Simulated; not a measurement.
Question: Isoelectronic series with 1 electrons, all held in the configuration 1s1, which need not be the ground one along the series. Method: scalar-relativistic Kohn-Sham, PBEsol, spin-unpolarised, spherical densities, finite nucleus; Fermi nuclear charge, rms radius of each element as measured or else 0.836 A^(1/3) + 0.57 fm; computed with a radial shooting solver on a logarithmic mesh with Libxc functionals. Total energies (hartree) and orbital eigenvalues (eV):

| ion | E (hartree) | 1s |
|---|---|---|
| Gd63+ | -2168.5800 | -58543.05 |
| Hf71+ | -2794.4273 | -75500.19 |
| Hg79+ | -3523.8853 | -95269.68 |
| Ra87+ | -4371.8401 | -118254.3 |
| Cm95+ | -5359.4270 | -145025.7 |
| Cn111+ | -7885.6740 | -213501.2 |

Estimate the row of Rf103+.

Answer: E (hartree) -6516.1146; 1s -176380.5.

Cost: 7 timed runs behind this took 0.01 to 0.02 s of wall time each (median 0.01 s), on one thread (processor not recorded).
